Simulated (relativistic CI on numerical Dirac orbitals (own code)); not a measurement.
# No⁹⁺: sensitivity of the levels to the model

Base calculation: Dirac-Coulomb-Breit CI, KLI orbitals optimised for each configuration, model QED, unscaled Slater integrals.

Configuration list (outside the closed core [Kr] 4d10 4f14 5p6 5d10 6p6): 5s2.5f7.6s2, 5s2.5f9, 5s2.5f8.6s, 5s2.5f6.6s2.7s, 5s2.5f5.6s2.7s2, 5s2.5f7.7s2, 5f9.6s2. Levels of other configurations are missing.

Variants: (1) valence Slater integrals scaled by 0.9; (2) configuration mixing switched off; (3) one mean potential for all configurations. Shifts of the energy above 5s2.5f7.6s2 8S°_7/2, in cm⁻¹, for the lowest level and the first level of each name with at least 55 % of one term (blank where a level changes its place among those of its configuration and J or its character, or is not in the variant):

```csv
Level,Base,Δ(1),Δ(2),Δ(3)
5s2.5f7.6s2 8S°_7/2,0.0,0.0,0.0,0.0
5s2.5f7.6s2 6I°_13/2,47646.3,-4285.6,+4.4,-263.0
5s2.5f7.6s2 6I°_15/2,48924.0,-3930.4,-7.2,-168.8
5s2.5f7.6s2 6D°_1/2,59908.2,-3739.4,-36.0,+9.9
5s2.5f7.6s2 4N°_21/2,76192.7,-5938.0,-10.9,-229.9
```

At this charge energies of transitions that change n are usually good to better than 1 %, and those within a shell (Δn = 0) to a few per cent. Terms inside the open d or f shell come out 10 to 20 % too wide with unscaled integrals. Levels and lines within the n = 5 or 6 shells can be off by up to 10 % or somewhat more, and those that change n by about 2 %, since core polarisation is missing.

Ionisation energy from the two ground configurations alone: base 165.446 eV; valence Slater integrals scaled by 0.9 164.965 eV. The NIST ASD value (theoretical) is 170 eV. The gap of more than 2 % comes from missing correlation, or from a tabulated value that is itself an estimate.

LS names give the leading component of a level, which can be under half, so a name can repeat, a term be missing and a line seem to break the LS rules.

Run times: 4 timed runs behind this took 1.9 to 3 s of wall time each, on one thread (processor not recorded).
